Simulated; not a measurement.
Reactions of `FC[SiH2][ZnH]`.

Isolated molecules relaxed with PBE0-D4/def2-TZVP; ΔE leaves out vibrations. CBS: MP2 limit from def2 TZ/QZ plus the TZ coupled-cluster correction, frozen cores. For Ga outer-core shells are correlated without core-valence functions, which leaves a few kJ/mol of doubt a bond. Scalar relativity is left out up to krypton. Each species was taken in one conformer, which may not be the lowest.

Q: Order these by ΔE at CCSD(T)/CBS, lowest first. (An estimate is asked.)
A. `FC[SiH2][ZnH]` + `OC[SiH2]O` → `O[SiH2][SiH2]CF` + `O[CH2][ZnH]`
B. `FC[SiH2][ZnH]` + `BNC` → `B[N](C)[ZnH]` + `FC[SiH3]`
C. `FC[SiH2][ZnH]` + `[SH][GaH2]` → `[ZnH][S][GaH2]` + `FC[SiH3]`
D. `FC[SiH2][ZnH]` + `NCO[SiH3]` → `N[SiH2]CF` + `[SiH3]O[CH2][ZnH]`

A: C (-90.9 kJ/mol), D (-35.1 kJ/mol), B (+0.6 kJ/mol), A (+60.3 kJ/mol).

Largest T1 diagnostic: 0.016, for `B[N](C)[ZnH]`.

Wall-clock times of runs on species here: PBE0-D4/def2-TZVP vibrational analysis (10 runs), 28 s to 2.7 min each. They ran on 2 to 4 threads of various Arm Neoverse and Intel Xeon processors (where recorded). Some shared hosts; development build.
